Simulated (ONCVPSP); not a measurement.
# Building the ONCV potential for Tl (Z = 81) (Wu-Cohen, scalar-relativistic).

```json
{"Element": "Tl", "Generator": "ONCVPSP 4.0.1", "Type": "optimised norm-conserving Vanderbilt (ONCV)", "Functional": "Wu-Cohen", "Relativity": "scalar-relativistic", "Frozen core": "[Xe] 4f14", "Valence charge": "13", "Reference configuration": "5d10 6s2 6p1", "Partial waves": "6s: rc 1.90 bohr, ncon 4, nbas 8, qcut 4.3 1/bohr, local; 6p: rc 3.00 bohr, ncon 3, nbas 8, qcut 2.8 1/bohr, 3 projectors, debl 0.7 Ha; 5d: rc 1.90 bohr, ncon 4, nbas 9, qcut 6.7 1/bohr, 1 projector", "Local potential": "the s channel", "Core correction": "Teter function, fcfact 2.5, rcfact 1.55"}
```

Task: Does this generation succeed?

Result: No. ONCVPSP 4.0.1 stopped with "ERROR pspot: first pseudo wave function has node, program will stop": the optimised pseudo-wave of the first projector has a node, so the radial equation cannot be inverted for a potential. It happened in the s channel.

Timing: the ONCVPSP run behind this lasted 0.29 s of wall time on one thread (processor not recorded).
